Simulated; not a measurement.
Reactions of `C=CC[NH][GeH3]`.

Gas-phase electronic energies from the program, PBE0-D4/def2-TZVP geometries. CCSD(T)/CBS is the MP2 limit (def2-TZVPP, def2-QZVPP) plus CCSD(T) − MP2 in def2-TZVPP, frozen cores. This one scheme is used for every species, atoms too. For atomizations the MP2-based limit and the directly extrapolated one differ by several kJ/mol either way, and by 10 to 25 for some Ge, Se and Sn compounds, so smaller differences from it don't rank the levels. Functionals use def2-TZVPP. No spin–orbit coupling; open shells (•) take unrestricted orbitals. Spin–orbit coupling would lower the free atoms: a little for C; clearly for Ge. def2 core potentials past Kr. Bonds to Ge, In, Te are less sure, by a few kJ/mol each and by 10 to 20 or more in all where they break to atoms, as the def2 sets lack core-valence functions. Scalar relativity is left out up to krypton. One conformer a species, not always the lowest.

```csv
reaction,PBE0-D4 (kJ/mol)
`C=CC[NH][GeH3]` → 3 C• + Ge• + 9 H• + N•,5067
`C=CC[NH][GeH3]` + `N[SiH2]N` → `N[SiH](N)[GeH3]` + `C=CCN`,-15
`C=CC[NH][GeH3]` + `OC[TeH]` → `[GeH3][O]C[TeH]` + `C=CCN`,-8
`C=CC[NH][GeH3]` + `CCCl` → `C=CC(C)Cl` + `C[NH][GeH3]`,2
`C=CC[NH][GeH3]` + `BN[SiH2]Cl` → `Cl[SiH2][NH][GeH3]` + `BNCC=C`,-35
`C=CC[NH][GeH3]` + `O=CO` → `C=CCOC=O` + `[NH2][GeH3]`,8
`C=CC[NH][GeH3]` + `[Cl][InH2]` → `[Cl][InH][GeH3]` + `C=CCN`,-57
`C=CC[NH][GeH3]` + BH₃ → `BC[NH][GeH3]` + `C=C`,-32
`C=CC[NH][GeH3]` + `F[SiH]1CN1` → `F[SiH]1C[N]1[GeH3]` + `C=CCN`,-17
`C=CC[NH][GeH3]` + H₂S → `SC[NH][GeH3]` + `C=C`,14
```

Q: Give the CCSD(T)/CBS values in the same order. (An estimate is asked.)

A: Computed: 5062, -3, -11, 1, -34, 6, -53, -20, -18, 15 kJ/mol.

Largest T1 diagnostic: 0.016, for `O=CO`.

Wall times of runs on species here (3 to 14 atoms): PBE0-D4/def2-TZVPP single point (24 runs), 0.25 to 4.9 s each; MP2/def2-QZVPP single point (17 runs), 9 to 45 s each; PBE0-D4/def2-TZVP relaxation (24 runs), 0.6 to 93 s each; PBE0-D4/def2-TZVP vibrational analysis (20 runs), 2.9 s to 4.9 min each. They ran on 2 to 4 threads of various AMD EPYC, Arm Neoverse and Intel Xeon processors (where recorded). Some hosts were shared with other jobs. The program was a development build.
